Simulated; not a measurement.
Breaking the Si1–H4 bond in C2H4Si (SMILES C#C[SiH3]) (multiplicity 1 held, fragments rigid). Energies count from the point at 1.479 Å.
Geometry at that point (charge 0, multiplicity 1):
```xyz
7

Si    -0.94558    -0.07811    -0.46973
C      0.68460     0.05655     0.34009
C      1.76131     0.14550     0.87496
H     -1.05376     0.95013    -1.52668
H     -1.08493    -1.42239    -1.06941
H     -2.01018     0.12954     0.53507
H      2.71147     0.22399     1.34697
```

R- and RO- levels are restricted; in cc, def2 and unpolarised 6-31G sets they are followed outwards from rest. U- levels take the lowest unrestricted solution at each point, which mixes spins at long bonds. Levels need not reach the same state.

Frozen-core correlation.

Programs: an electronic-structure code (Gaussian basis) for Hartree–Fock, density functionals and correlated methods. Each number belongs to the level named beside it.

### Question
One of these levels gives 116.74 kcal/mol for the energy at R = 4.731 Å. Which?
(A) U-PBE/cc-pV(T+d)Z
(B) R-PBE/cc-pV(T+d)Z
(C) R-CCSD/cc-pV(T+d)Z
(D) R-wB97X-V/cc-pV(T+d)Z

### Answer
B, R-PBE/cc-pV(T+d)Z. The others give 89.24 (U-PBE/cc-pV(T+d)Z), 157.59 (R-wB97X-V/cc-pV(T+d)Z), 106.43 (R-CCSD/cc-pV(T+d)Z). With the bond stretched this far, CCSD on a closed-shell reference ends too high, as do the restricted functionals: this is a failure of these methods, and their values are not the bond's true energy.

Doubts at one or more of the structures used: a restricted determinant that unrestricted orbitals would lower (R-PBE/cc-pV(T+d)Z, R-wB97X-V/cc-pV(T+d)Z, R-CCSD/cc-pV(T+d)Z); a spin-contaminated determinant (U-PBE/cc-pV(T+d)Z); other coupled-cluster roots lie near (R-CCSD/cc-pV(T+d)Z); T1 above 0.05 (R-CCSD/cc-pV(T+d)Z).

The program is an electronic-structure code.
